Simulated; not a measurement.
Question: Neutral meitnerium: order these configurations by energy. All-electron calculation, scalar-relativistic Kohn-Sham, PBEsol, spin-polarised, spherical densities, finite nucleus; Fermi nuclear charge, rms radius of each element as measured or else 0.836 A^(1/3) + 0.57 fm. Program: a radial shooting solver on a logarithmic mesh with Libxc functionals. Open shells are filled with parallel spins first. [Rn] 5f14 6d6 7s2 7p1; [Rn] 5f14 6d7 7s1 7p1; [Rn] 5f14 6d7 7s2; [Rn] 5f14 6d8 7s1.

Answer: From the lowest, in eV above it: [Rn] 5f14 6d7 7s2 0.000; [Rn] 5f14 6d8 7s1 2.470; [Rn] 5f14 6d6 7s2 7p1 4.367; [Rn] 5f14 6d7 7s1 7p1 6.018.

Time and hardware: 4 timed runs behind this took 0.48 to 5.7 s of wall time each, on one thread (processor not recorded).
